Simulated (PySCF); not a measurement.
Species: C4H3F3OSi.
SMILES with atom numbers: `[CH:1]#[C:2][SiH2:3][C:4](=[O:5])[C:6]([F:7])([F:8])[F:9]` (hydrogens: H10 on C1; H11, H12 on Si3)

Cartesian coordinates in Å at the GFN2-xTB level; atoms count from 1:
```
atom  x, y, z in Å
C1     2.5233   -0.1969   -1.0779
C2     1.7937    0.0721   -0.1594
Si3    0.6483    0.4708    1.2287
C4    -1.0126    0.9117    0.3472
O5    -1.5867    1.9611    0.4336
C6    -1.6103   -0.2167   -0.5259
F7    -2.8669   -0.0030   -0.9142
F8    -0.8725   -0.4023   -1.6325
F9    -1.5937   -1.3824    0.1469
H10    3.1597   -0.4314   -1.8826
H11    0.3880   -0.7009    2.0634
H12    1.0309    1.6818    1.9466
```

Method used: PySCF 2.14.0, density-fitted response routines, TDDFT PBE0/def2-SVPD, vertical, gas phase, core orbitals frozen in the response.

Kohn–Sham orbitals with the atoms that hold most of them (Löwdin shares over 4%, at most four atoms; ? is withheld):

```json
{"orbital": "LUMO+2", "ε (eV)": "-0.55", "atoms": "C1 29%, C2 28%, Si3 20%, H11 7%"}
{"orbital": "LUMO+1", "ε (eV)": "-0.69", "atoms": "Si3 26%, C2 25%, C1 24%, H12 7%"}
{"orbital": "LUMO", "ε (eV)": "-2.48", "atoms": "?"}
{"orbital": "HOMO", "ε (eV)": "?", "atoms": "O5 42%, C4 15%, Si3 10%, C6 8%"}
{"orbital": "HOMO-1", "ε (eV)": "-8.85", "atoms": "?"}
{"orbital": "HOMO-2", "ε (eV)": "-9.14", "atoms": "C2 39%, C1 36%, O5 9%, Si3 6%"}
{"orbital": "HOMO-3", "ε (eV)": "-10.98", "atoms": "Si3 37%, H12 22%, H11 19%, C2 8%"}
```

Q: Which atoms hold the HOMO-1, and with what shares?

A: C2 (bonded to C and Si) 42%; C1 (bonded to C and H) 41%; Si3 (bonded to 2 C and 2 H) 7%. By element: carbon 83% or more, silicon 7%.

Q: Which atoms hold the LUMO, and with what shares?

A: C4 (bonded to C, O and Si) 38%; O5 (bonded to C) 35%; Si3 (bonded to 2 C and 2 H) 8%; C6 (bonded to C and 3 F) 5%. By element: carbon 42% or more, oxygen 35%, silicon 8%.

Q: What is the HOMO energy, and the HOMO–LUMO gap?

A: ε(HOMO) = -7.93 eV; the gap is 5.46 eV (0.2005 hartree).

Q: How does S1 compare with the orbital gap of 5.46 eV?

A: S1 is at 3.35 eV (f = 0.0024), 2.11 eV below the gap, made of HOMO→LUMO (94%). Without the coupling terms of the response equations the lowest excitation would equal the gap.

Q: Give energy, strength and leading configuration of S1, S2, S3 and S6, and follow the Löwdin shares of the leading atoms from the occupied to the empty orbital.

A: 
- S1 (3.35 eV, f 0.0024), HOMO→LUMO (94%): O5 42% → 35%, C4 15% → 38%
- S2 (5.26 eV, f 0.0009), HOMO-1→LUMO (96%): C2 42% → at most 5%, C1 41% → at most 5%, C4 at most 4% → 38%, O5 at most 4% → 35%
- S3 (5.51 eV, f 0.014), HOMO-2→LUMO (92%): C2 39% → at most 5%, C1 36% → at most 5%, C4 at most 6% → 38%, O5 9% → 35%
- S6 (6.34 eV, f 0.0026), HOMO-1→LUMO+1 (79%): C2 42% → 25%, C1 41% → 24%, Si3 7% → 26%

Löwdin shares depend on the basis, the more so with diffuse functions.

One conformer stands for the species.

The TDDFT PBE0/def2-SVPD run behind this (12 atoms in its input) took 2 min (wall time) on one thread of Intel Xeon at 2.5 GHz, with a peak memory of 0.86 GiB. The host was shared with other jobs.
